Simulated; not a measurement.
Two members of one family (Oligo(3-methylthiophene)), computed with an electronic-structure code in the gas phase. Binding counts from free atoms in the multiplicity of their measured ground term, without zero-point energy. Sets without diffuse functions give affinities that are too small. A dash marks a value that wasn't run or was left out as unsound. The structures are stationary points that may keep the symmetry of their start.

First: Cc1csc(-c2sc(-c3sc(-c4sc(-c5sc(-c6sc(-c7sc(-c8sccc8C)cc7C)cc6C)cc5C)cc4C)cc3C)cc2C)c1 (singlet, charge 0, PBE-D4/def2-SVP geometry).

Cartesian coordinates in Å:
```
C 8.683 -7.038 7.818
C 8.802 -7.327 6.348
C 9.686 -8.239 5.794
S 9.563 -8.324 4.071
C 8.292 -7.107 4.040
C 7.677 -6.653 2.814
S 6.445 -5.406 2.910
C 6.197 -5.403 1.175
C 5.221 -4.522 0.585
S 3.923 -3.882 1.577
C 3.267 -2.939 0.251
C 2.116 -2.086 0.393
S 1.602 -1.145 -0.997
C 0.269 -0.418 -0.116
C -0.628 0.533 -0.717
S -1.965 1.145 0.243
C -2.537 2.174 -1.060
C -3.692 3.024 -0.937
S -4.145 4.012 -2.314
C -5.518 4.705 -1.469
C -6.403 5.663 -2.078
S -7.840 6.157 -1.198
C -8.335 7.258 -2.467
C -9.538 8.047 -2.318
S -10.128 8.439 -0.713
C -11.487 9.292 -1.353
C -11.481 9.290 -2.734
C -10.378 8.581 -3.306
C -10.178 8.416 -4.785
C -7.426 7.205 -3.521
C -6.336 6.313 -3.323
C -5.243 6.120 -4.335
C -5.590 4.168 -0.180
C -4.579 3.227 0.137
C -4.481 2.541 1.469
C -1.704 2.020 -2.172
C -0.633 1.109 -2.002
C 0.368 0.811 -3.080
C 0.253 -0.911 1.192
C 1.276 -1.843 1.497
C 1.433 -2.483 2.847
C 4.034 -3.154 -0.897
C 5.133 -4.035 -0.732
C 6.094 -4.370 -1.834
C 7.060 -6.321 0.574
C 7.897 -7.029 1.479
C 8.888 -8.066 1.033
C 8.015 -6.688 5.342
H 7.659 -7.253 8.188
H 9.393 -7.646 8.411
H 8.886 -5.969 8.037
H 10.412 -8.875 6.318
H -12.216 9.751 -0.675
H -12.259 9.775 -3.338
H -11.123 8.592 -5.333
H -9.816 7.398 -5.036
H -9.429 9.135 -5.187
H -7.516 7.833 -4.416
H -4.239 6.314 -3.902
H -5.224 5.082 -4.731
H -5.380 6.804 -5.194
H -6.373 4.462 0.534
H -5.295 2.872 2.141
H -4.548 1.437 1.371
H -3.514 2.757 1.973
H -1.869 2.569 -3.111
H 0.162 1.417 -3.984
H 1.406 1.030 -2.752
H 0.347 -0.259 -3.378
H -0.497 -0.593 1.931
H 0.640 -2.140 3.538
H 2.413 -2.238 3.307
H 1.377 -3.590 2.787
H 3.807 -2.663 -1.855
H 5.918 -5.389 -2.241
H 7.146 -4.341 -1.480
H 5.993 -3.657 -2.676
H 7.068 -6.516 -0.505
H 8.859 -8.188 -0.066
H 8.685 -9.058 1.490
H 9.927 -7.793 1.316
H 7.252 -5.928 5.566
```

```csv
level,HOMO (eV),LUMO (eV),gap (eV),vertical IE (eV),vertical EA (eV),vertical triplet (eV),binding per atom (eV)
PBE-D4/def2-SVP,-4.11,-2.71,1.40,5.32,1.62,1.32,5.18
r2SCAN-D4/def2-SVP,-4.26,-2.77,1.49,–,–,–,5.01
PBE0-D4/def2-SVP,-4.83,-2.26,2.57,5.66,1.52,1.59,5.07
```

Second: C50H42S10 (singlet, charge 0, PBE-D4/def2-SVP geometry).

```xyz
102

C    16.695    6.049   -2.282
C    15.388    5.489   -1.794
C    15.265    4.535   -0.796
S    13.615    4.119   -0.477
C    13.035    5.218   -1.718
C    11.617    5.335   -1.981
S    10.560    3.987   -1.621
C     9.131    4.868   -2.129
C     7.809    4.297   -2.094
S     6.491    5.202   -2.814
C     5.309    3.974   -2.397
C     3.913    4.095   -2.723
S     2.820    2.815   -2.220
C     1.429    3.619   -2.921
C     0.119    3.025   -2.818
S    -0.216    1.880   -1.532
C    -1.865    1.636   -2.074
C    -2.742    0.742   -1.359
S    -2.411    0.377    0.323
C    -3.789   -0.705    0.441
C    -4.132   -1.400    1.654
S    -5.585   -2.387    1.671
C    -5.335   -2.865    3.339
C    -6.262   -3.763    3.981
S    -7.261   -4.823    3.002
C    -8.050   -5.507    4.410
C    -9.054   -6.532    4.255
S    -9.077   -7.499    2.794
C   -10.484   -8.404    3.319
C   -11.084   -9.445    2.517
S   -12.468  -10.312    3.164
C   -12.596  -11.296    1.750
C   -11.623  -10.979    0.824
C   -10.750   -9.926    1.241
C    -9.616   -9.415    0.397
C   -10.879   -7.958    4.583
C   -10.091   -6.910    5.125
C   -10.370   -6.271    6.454
C    -7.543   -4.918    5.570
C    -6.540   -3.935    5.348
C    -5.880   -3.167    6.457
C    -4.185   -2.253    3.839
C    -3.497   -1.428    2.908
C    -2.234   -0.690    3.245
C    -4.458   -0.741   -0.786
C    -3.888    0.062   -1.807
C    -4.439    0.138   -3.202
C    -2.112    2.418   -3.205
C    -1.009    3.203   -3.637
C    -1.058    4.098   -4.842
C     1.827    4.813   -3.526
C     3.215    5.096   -3.424
C     3.841    6.336   -3.996
C     5.947    2.921   -1.735
C     7.344    3.081   -1.557
C     8.209    2.059   -0.877
C     9.502    6.142   -2.571
C    10.891    6.423   -2.493
C    11.492    7.743   -2.883
C    14.111    5.872   -2.315
H    17.555    5.588   -1.760
H    16.749    7.147   -2.121
H    16.827    5.875   -3.371
H    16.069    4.055   -0.224
H   -13.383  -12.056    1.682
H   -11.526  -11.486   -0.146
H    -8.634   -9.545    0.899
H    -9.718   -8.331    0.177
H    -9.574   -9.952   -0.569
H   -11.747   -8.382    5.109
H   -11.397   -6.504    6.795
H   -10.261   -5.169    6.407
H    -9.672   -6.632    7.241
H    -7.868   -5.207    6.577
H    -5.768   -2.095    6.199
H    -4.864   -3.555    6.683
H    -6.472   -3.238    7.390
H    -3.811   -2.428    4.856
H    -1.920   -0.906    4.285
H    -1.397   -0.972    2.573
H    -2.360    0.410    3.152
H    -5.353   -1.360   -0.947
H    -5.120   -0.711   -3.402
H    -3.629    0.120   -3.960
H    -5.018    1.071   -3.366
H    -3.088    2.450   -3.704
H    -1.908    3.829   -5.498
H    -0.125    4.031   -5.438
H    -1.186    5.166   -4.561
H     1.121    5.502   -4.004
H     3.083    6.956   -4.509
H     4.637    6.096   -4.731
H     4.313    6.962   -3.209
H     5.402    2.034   -1.381
H     7.595    1.231   -0.474
H     8.953    1.618   -1.574
H     8.785    2.499   -0.035
H     8.766    6.877   -2.928
H    10.721    8.539   -2.896
H    12.294    8.047   -2.179
H    11.945    7.708   -3.898
H    13.991    6.582   -3.143
```

Q: What does the change do? Estimate second minus first.

A: 
```csv
level,Δ HOMO (eV),Δ LUMO (eV),Δ gap (eV),Δ vertical IE (eV),Δ vertical EA (eV),Δ vertical triplet (eV),Δ binding per atom (eV)
PBE-D4/def2-SVP,-0.02,-0.02,0.00,-0.13,0.14,0.02,0.01
r2SCAN-D4/def2-SVP,-0.02,-0.01,0.00,–,–,–,0.01
PBE0-D4/def2-SVP,-0.03,-0.01,0.02,-0.06,0.08,0.12,0.01
```

Wall-clock times with 82 to 102 atoms in the input: r2SCAN-D4/def2-SVP single point (2 runs), 5.5 to 8 s each; PBE-D4/def2-SVP single point (8 runs), 4.3 to 18 s each; PBE0-D4/def2-SVP single point (8 runs), 9.1 to 39 s each; PBE-D4/def2-SVP relaxation (2 runs), 2 to 5.6 min each. They ran on one NVIDIA H100 GPU, with 4 to 11 threads of AMD EPYC 7R13. Launch command of the longest: `dft run in.yaml --threads 11 --pin off --events-out ev --progress --plain --max-ram 174080MiB --backend cuda --devices 0, --max-vram 75GiB`. This isn't a like-for-like benchmark. The hosts and some GPUs were shared, and the program was a development build.
